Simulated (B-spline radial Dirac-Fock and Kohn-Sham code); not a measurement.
## Compton profile of Rn⁸⁵⁺

System: the Rn⁸⁵⁺ ion, 1s1.

Input of the calculation (task.json; shells as n, l, electrons):

```json
{"items": [{
  "Z": 86,
  "q": 85,
  "cfg": [[1, 0, 1]],
  "A": 222,
  "rrms": 5.6915,
  "do": ["scatter"],
  "s": [0.0, 0.05, 0.1, 0.15, 0.2, 0.25, 0.3, 0.35, 0.4, 0.45, 0.5, 0.6, 0.7, 0.8, 0.9, 1.0, 1.1, 1.2, 1.4, 1.6, 1.8, 2.0, 2.5, 3.0, 3.5, 4.0, 5.0, 6.0],
  "pz": [0, 0.1, 0.14, 0.21, 0.3, 0.43, 0.62, 0.88, 1.3, 1.8, 2.6, 3.8, 5.4, 7.8, 11.0, 16.0, 23.0, 33.0, 48.0, 69.0, 99.0],
  "hv_scatter": [5000, 8047.8, 10000, 17479.3, 30000, 50000, 100000, 1000000]
}]}
```

Command: `python xray_run.py task.json out`

Calculated with a radial B-spline solver, using the impulse approximation on Dirac-Fock densities. pz is in atomic units of momentum; subshell profiles are per electron, for a selection of subshells; open shells are spread over both j values by their weights.

| pz | J total | J 1s1/2 |
| --- | --- | --- |
| 0 | 0.008129 | 0.00813 |
| 2.6 | 0.008112 | 0.00811 |
| 3.8 | 0.008092 | 0.00809 |
| 5.4 | 0.008055 | 0.00805 |
| 7.8 | 0.007975 | 0.00797 |
| 11 | 0.007826 | 0.00783 |
| 16 | 0.007508 | 0.00751 |
| 23 | 0.006918 | 0.00692 |
| 33 | 0.005903 | 0.00590 |
| 48 | 0.004333 | 0.00433 |
| 69 | 0.002587 | 0.00259 |
| 99 | 0.001189 | 0.00119 |

J(0) = 0.008129. The 1s1/2 subshell gives the largest part, 100 %.

Mean momentum ⟨p⟩ by subshell (a.u.): 1s1/2 99.3.
